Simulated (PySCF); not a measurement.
Unknowns

How the numbers were obtained: geometry from GFN2-xTB, PBE0/pcSseg-1 with gauge-including orbitals, in PySCF 2.14.0 with density-fitted response routines (non-relativistic Hamiltonian, in vacuum, equivalent nuclei averaged, one computed conformer).

Shifts are taken against calculated references (same method and geometry level): ¹H (31.72 ppm) and ¹³C (186.93 ppm) against TMS. Splittings of carbon signals by F and P are missing where no couplings were computed. Where no couplings were computed, multiplicities follow the n + 1 count of equivalent neighbours, and m marks all less simple cases (inequivalent or close neighbours, rings, F or P nearby). Shifts are as computed. Against solution values, carbons near 30 ppm lie about +3 ppm off and those near 130 ppm about +5 ppm. Of 1309 compounds with measured shifts, 239 miss one by over three times the rms of a fit or turn the order of signals round; such compounds aren't used in these exercises. OH and NH positions are gas-phase values without hydrogen bonding to other molecules.

(1) C$_{4}$H$_{11}$NOSi. ¹H NMR (500 MHz, computed): δ 4.84 (m, 1H), 3.24 (m, 1H), 2.66 (m, 1H), 2.28 (m, 1H), 2.26 (m, 1H), 1.86 (m, 1H), 1.58 (m, 1H), 1.24 (m, 1H), 0.80 (br s, 1H), 0.58 (m, 1H), -0.06 (br s, 1H). ¹³C{¹H} NMR (computed): δ 54.0, 43.9, 30.2, 15.3. What is it?

(2) C$_{2}$H$_{13}$OPSi$_{3}$. ¹H NMR (300 MHz, computed): δ 5.59 (m, 1H), 5.10 (s, 3H), 4.34 (m, 1H), 0.94 (m, 2H), 0.48 (m, 3H), 0.41 (d, 3H). ¹³C{¹H} NMR (computed): δ 2.6 (CH3), 0.5 (CH3). What is it?

Results:

(1) `O[Si@H]1CCCNC1`. The formula gives 1 degree of unsaturation (1 ring in the answer). 4 carbon signals for 4 carbons: no two carbons are equivalent. Carbon types of the structure: 4 × CH2, leaving 3 H on heteroatoms. δC 43.9: sp3 CH2 bonded to N and Si; pulled downfield by the heteroatom. δH 3.24, 2.26: hydrogen on an sp3 CH2 bonded to N; its carbon carries N, hence the downfield position. δH 2.66, 2.28: hydrogen on an sp3 CH2 bonded to N and Si; its carbon carries N, hence the downfield position. δH 0.80: hydrogen on an oxygen bonded to Si; exchangeable; this is the value without hydrogen bonding to other molecules.

The data come from this structure; uniqueness wasn't tested.

(2) `C[Si@H](O[SiH3])[Si@@H](C)P`. 2 carbon signals for 2 carbons: no two carbons are equivalent. Carbon types of the structure: 2 × CH3, leaving 7 H on heteroatoms. δC 2.6, 0.5: methyl carbon bonded to Si; an electropositive neighbour leaves it electron-rich and shielded. δH 5.59: hydrogen on a silicon bonded to C, O, Si. δH 4.34: hydrogen on a silicon bonded to C, P, Si. δH 0.48, 0.41: hydrogen on a methyl carbon bonded to Si; an electropositive neighbour shields it, as in TMS itself.

The data come from this structure; uniqueness wasn't tested.

Timing: of two timed runs behind this (PBE0/pcSseg-1 NMR shielding; inputs of 18 to 20 atoms), the shorter took 29 s of wall time and the longer 2.2 min, on one thread of Arm Neoverse V1 or Intel Xeon at 2.5 GHz. The hosts were shared with other jobs, which can slow a run.
